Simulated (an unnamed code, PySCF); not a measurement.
Gas-phase reaction (SMILES): CCN(CC)B(O)O [diethylaminoboronic acid] + F (HF) -> OB(O)F + CCNCC [N-ethylethanamine]; hydrogen fluoride cleaves one B-N bond, a model of a ligand-exchange step.

Structures are relaxed separately at B3LYP-D3(BJ)/def2-TZVP in the unnamed code, one conformer each, not searched for the lowest. Cores are frozen in the correlated levels unless marked. No spin-orbit coupling. Non-relativistic. CBS(X,Y): correlation extrapolated as X^-3; Hartree-Fock from the larger set. The bracket is a focal-point correction in the basis named. Thermal terms are rigid-rotor harmonic-oscillator values from B3LYP-D3(BJ) frequencies (unnamed code or PySCF) at 298.15 K and 1 atm. 1 Eh = 627.5095 kcal/mol.

```csv
species,"E, RI-MP2/CBS(cc-pVTZ,cc-pVQZ)+[CCSD(T)-MP2]/cc-pVTZ (unnamed code) (Eh)","E, r2SCAN-D4/def2-TZVPD (unnamed code + dftd4) (Eh)",H - E (Eh)
CCN(CC)B(O)O,-389.42215,-389.78110,0.18513
F (HF),-100.39237,-100.44728,0.01259
OB(O)F,-276.31000,-276.51504,0.04166
CCNCC,-213.52558,-213.73738,0.15687
```

Work out ΔE and ΔH at 298.15 K at the first level, then ΔH at the second.


1. ΔE = [(-276.31000) + (-213.52558)] - [(-389.42215) + (-100.39237)] = -0.02106 Eh = -13.2 kcal/mol at RI-MP2/CBS(cc-pVTZ,cc-pVQZ)+[CCSD(T)-MP2]/cc-pVTZ.
2. The terms H - E add up to 0.00081 Eh, so ΔH = (-0.02106 + (0.00081))×627.5095 = -12.7 kcal/mol.
3. At r2SCAN-D4/def2-TZVPD the same steps give ΔE = -15.1 and ΔH = -14.6 kcal/mol, a shift of -1.9 from the first level.
4. These values are not checked against measurement here, since the tables used lack a sound gas-phase enthalpy of formation for at least one species.
